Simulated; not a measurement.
Exchange energies: the exact (Fock) value of the Kohn-Sham orbitals and density-functional approximations, as 100 (|E| - |E exact|)/|E exact|, negative where the magnitude is too small. Species: Tc [Kr] 4d5 5s2; Li [He] 2s1; Ca+ [Ar] 4s1. Calculated with a radial shooting solver on a logarithmic mesh with Libxc functionals: non-relativistic Kohn-Sham, PBE, spin-polarised, spherical densities, point nucleus. Every spin shell is full or empty, so the densities are truly spherical. Functionals are evaluated on that one density, not self-consistently.

functional             Tc        Li       Ca+
exact (hartree)  -124.292  -1.77080  -35.0803
LDA                 -5.15    -13.51     -7.39
revPBE              -0.24     +0.30     -0.17
EV93                -0.16     +4.90     +0.86
APBE                +0.38     +0.50     +0.56
TPSS                -0.20     +0.48     +0.16
SCAN                +0.22     +0.16     +0.28
MS2                 -0.50     +0.62     0.00
MVS                 +0.05     +0.13     -0.20

Time and hardware: 3 timed runs behind this needed 0.15 to 0.3 s of wall time each, on one thread (processor not recorded).
